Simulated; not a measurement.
Consider the substitution at a C–Si bond: `FC(F)(F)[SiH3]` + CH₃NH₂ → `CNC(F)(F)F` + SiH₄.

Gas-phase electronic energies from the program, PBE0-D4/def2-TZVP geometries. CCSD(T)/CBS is the MP2 limit (def2-TZVPP, def2-QZVPP) plus CCSD(T) − MP2 in def2-TZVPP, frozen cores. This one scheme is used for every species. DFT in def2-TZVPP. B3LYP here is the variant with VWN-RPA as its local correlation; programs differ in this.

| level | ΔE (kJ/mol) |
| --- | --- |
| B3LYP-D4 | -23.8 |
| revPBE | -13.8 |

Problem. What does CCSD(T)/CBS give? (Best estimate.)

Solution. Computed: -24.6 kJ/mol. The listed levels differ from it by 0.8, 10.8 kJ/mol.

Largest T1 diagnostic among the species: 0.013.

In def2-TZVPP, CCSD(T) changes the Hartree–Fock value by +8.7 kJ/mol (the triples alone add +0.6 kJ/mol) and MP2 changes it by +9.2 kJ/mol. Leaving LDA and LC-ωPBE aside and taking each functional with its dispersion term where it has one, the values, not all of them listed here, spread over 19.9 kJ/mol, from B97M-V to BLYP-D4. LDA lies −18.8 kJ/mol from PBE without D4. From BLYP to BHLYP (50 % exact exchange), in def2-TZVPP and without D4, ΔE moves by −18.7 kJ/mol.

CCSD(T)/CBS has its own doubt, a few kJ/mol and more with outer-core shells, so smaller differences from it don't rank the levels.

Wall times of runs on species here (5 to 10 atoms): BLYP-D4/def2-TZVPP single point (4 runs), 0.5 to 2.7 s each; PBE0-D4/def2-TZVP vibrational analysis (4 runs), 9 s to 2.9 min each. They ran on 2 to 4 threads of Arm Neoverse V2 or Intel Xeon Platinum 8259CL (where recorded). Some hosts were shared with other jobs. The program was a development build.
